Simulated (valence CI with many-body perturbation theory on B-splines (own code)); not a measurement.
Values are calculated unless marked as measured or tabulated.
**Sensitivity of CI+MBPT for Pa10+**

Level of theory: configuration interaction combined with many-body perturbation theory (CI+MBPT): three valence electrons over a frozen Dirac-Fock core [Xe] 4f14 5d10, a basis of 5 s, 5 p, 5 d, 5 f, 2 g functions for each j, with the one-electron correlation potential Σ1, the two-electron term Σ2, the three-electron term Σ3, Breit, model QED; selected CI, second order for the rest, scaled by the run's own slope (own B-spline code, finite nucleus).

No measured spectrum was set against this ion. As an estimate, levels hold to about 250 cm⁻¹ or 0.2 % of their energy and the worst to 1 %, as in measured heavy ions of charge 2 to 7; those with d or f electrons hold less well.

The reference run has the lowest level (6s^2 6p1/2) J=1/2 and an ionisation energy of 153.891 eV. Its largest variational space holds 4598 state functions.

Levels are named by their leading jj configuration (3d3/2^4 stands for four electrons in 3d with j = 3/2), which in mixed levels can hold well under half, so a name can repeat and another be missing. Letters in brackets count levels of one name in rising energy.

Changed runs:
A. scale of Σ2 1 → 1.2
B. orbitals per symmetry with explicit Σ2 and valence Breit (the others get mean screening factors) 5 → 3
C. scale of Σ1 1 → 0
D. cutoff of virtual states (hartree) 16562 → 9.39 (bad on purpose)

Excitation energies of the reference run in cm⁻¹, and shifts in cm⁻¹:

```csv
Level,Reference,A,B,C,D
(6s^2 6p3/2) J=3/2,100489,+134,+14,-2703,-988
(5f5/2 6s^2) J=5/2,157411,-1852,-413,-986,+1893
(6s 6p1/2^2) J=1/2,162779,+675,+4.8,-1707,-586
(5f7/2 6s^2) J=7/2,164599,-1809,-404,-1822,+1775
(6s 6p1/2 6p3/2) J=3/2 [a],241620,+1426,+11,-4163,-1578
(6s 6p1/2 6p3/2) J=5/2,255692,+925,+4.6,-4311,-1513
(6s 6p1/2 6p3/2) J=3/2 [b],274248,-75,+5.8,-4464,-1427
(6s 6p1/2 6p3/2) J=1/2,280673,-1106,+4.6,-4276,-1382
(5f5/2 6s 6p1/2) J=5/2 [a],298547,-613,-237,-2543,+1362
(5f7/2 6s 6p1/2) J=7/2 [a],306857,-694,-295,-3030,+1285
(5f7/2 6s 6p1/2) J=7/2 [b],312234,-918,-262,-3056,+1311
(5f5/2 6s 6p1/2) J=3/2,312385,-773,-267,-3138,+1143
Ionisation energy (eV),153.891,-0.091,+0.012,-2.236,-0.333
```

Time and hardware: 5 timed runs behind this took 37 to 73 s of wall time each (median 71 s), on one thread of Arm Neoverse V2. The hosts were shared, so the times are rough.
